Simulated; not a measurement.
Cost and result up the ladder for diphenyliodonium bromide (C₁₂H₁₀BrI) (24 atoms). Total charge 0; singlet. Geometry: PBE-D4/def2-SVP.

```tsv
atom	x (Å)	y (Å)	z (Å)
Br1	-1.8430	1.5927	-0.2274
C2	3.0328	3.1927	-2.2656
C3	3.2349	1.8172	-2.4485
C4	2.4323	0.8878	-1.7582
C5	1.4532	1.3810	-0.8938
I6	0.4812	-0.2139	0.3388
C7	-1.2103	-1.5002	1.0576
C8	-0.9664	-2.8613	0.8660
C9	-1.8703	-3.7809	1.4331
C10	-2.9800	-3.3204	2.1564
C11	-3.1976	-1.9414	2.3189
C12	-2.3081	-1.0084	1.7570
C13	1.2188	2.7400	-0.6971
C14	2.0312	3.6522	-1.3928
H15	3.6552	3.9159	-2.8142
H16	4.0076	1.4534	-3.1435
H17	2.5825	-0.1943	-1.9014
H18	-0.0944	-3.2170	0.2935
H19	-1.7044	-4.8601	1.2905
H20	-3.6888	-4.0418	2.5906
H21	-4.0680	-1.5803	2.8885
H22	-2.4758	0.0769	1.8400
H23	0.4026	3.0780	-0.0409
H24	1.8749	4.7323	-1.2474
```

The program on 4 threads of Arm Neoverse V1 on a shared host. Times are rough, and most runs start from the orbitals of an earlier one. PBE0-D4/def2-TZVP serves as the yardstick here, not as an exact answer. Differences are given only for rows in sets of like size (and for xTB, whose basis is part of the method), since another set adds its own error. Binding counts from free atoms at the same level (Br doublet, C triplet, I doublet, H doublet; other spins of the atoms weren't run), without zero-point energy or a counterpoise term.

In the def2 sets I takes a core potential; there is no spin–orbit coupling. Correlated methods freeze 25 core orbitals; core or outer-core shells of Br, I are correlated, in sets that lack core-valence functions. The rows differ in basis, and correlated rows in double-zeta sets carry the largest basis error.

Run but left out: HF/STO-3G (restricted singlet, unstable in another Hartree–Fock run and untested here).

Correlated methods converge slowly with the basis, most of all in double-zeta sets.

```tsv
level	functions	wall time	binding energy per atom (eV)	difference from PBE0-D4/def2-TZVP (eV)	remarks
PBE-D4/def2-SVP	276	7 s	4.97	–	–
PBE0-D4/def2-SVP	276	13 s	4.85	–	–
MP2/def2-SVP	276	20 s	4.62	–	restricted SCF unstable
PBE-D4/def2-TZVP (with forces)	530	21 s	4.91	0.13	–
r2SCAN-D4/def2-TZVP	530	32 s	4.75	-0.04	–
PBE0-D4/def2-TZVP (with forces)	530	57 s	4.78	0.00	–
```
